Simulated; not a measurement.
Reactions of CH₅ClGeSe, SMILES `C[Se][GeH2][Cl]`.

Isolated molecules relaxed with PBE0-D4/def2-TZVP; ΔE leaves out vibrations. CCSD(T)/CBS adds triple-zeta CCSD(T) − MP2 to the extrapolated MP2 energy (def2 sets, frozen cores). This one scheme is used for every species. Functionals use def2-TZVPP. For Ga, Ge, Se outer-core shells are correlated without core-valence functions, which leaves a few kJ/mol of doubt a bond. Scalar relativity is left out up to krypton. One conformer a species, not always the lowest.

| reaction | ωB97M-V (kJ/mol) | ωB97X-V (kJ/mol) | CCSD/CBS(def2) (kJ/mol) | CCSD(T)/CBS(def2) (kJ/mol) |
| --- | --- | --- | --- | --- |
| `C[Se][GeH2][Cl]` + `C[SiH2][GeH2][OH]` → `C[SiH2][GeH2][Cl]` + `C[Se][GeH2][OH]` | -14 | -14 | -14 | -14 |
| `C[Se][GeH2][Cl]` + `[CH3][GaH2]` → `[CH3][GaH][Se]C` + `[Cl][GeH3]` | -50 | -51 | -55 | -55 |
| `C[Se][GeH2][Cl]` + `C#N` → `C[Se]C#N` + `[Cl][GeH3]` | 86 | 83 | 92 | 91 |
| `C[Se][GeH2][Cl]` + H₂O → `C[Se][GeH2][OH]` + HCl | 47 | 44 | 48 | 48 |
| `C[Se][GeH2][Cl]` + `CO[SiH3]` → `CO[SiH2][Se]C` + `[Cl][GeH3]` | -7 | -7 | -6 | -7 |
| `C[Se][GeH2][Cl]` + `BO[SiH2]F` → `BO[SiH](C)F` + `[Cl][GeH2][SeH]` | -58 | -55 | -54 | -52 |
| `C[Se][GeH2][Cl]` + CH₄ → `[CH3][GeH2][Se]C` + HCl | 96 | 96 | 91 | 90 |
| `C[Se][GeH2][Cl]` + `C[SeH]` → `C[Se][Se]C` + `[Cl][GeH3]` | 40 | 40 | 42 | 41 |
| `C[Se][GeH2][Cl]` + H₂S → `[SH][GeH2][Cl]` + `C[SeH]` | 15 | 14 | 17 | 18 |
| `C[Se][GeH2][Cl]` + `N[SiH]([SiH3])Cl` → `C[Se][GeH3]` + `N[Si]([SiH3])(Cl)Cl` | -25 | -23 | -24 | -25 |

Largest T1 diagnostic: 0.014, for `C#N`.

Wall-clock times of runs on species here (2 to 13 atoms): PBE0-D4/def2-TZVPP single point (25 runs), 0.2 to 11 s each on 2 to 4 threads, plus one NVIDIA H100 GPU for one of the runs; PBE0-D4/def2-TZVP vibrational analysis (22 runs), 0.8 s to 7.1 min each on 2 to 4 threads. They ran on various AMD EPYC, Arm Neoverse and Intel Xeon processors (where recorded). Some hosts and some GPUs were shared, and the program was a development build.
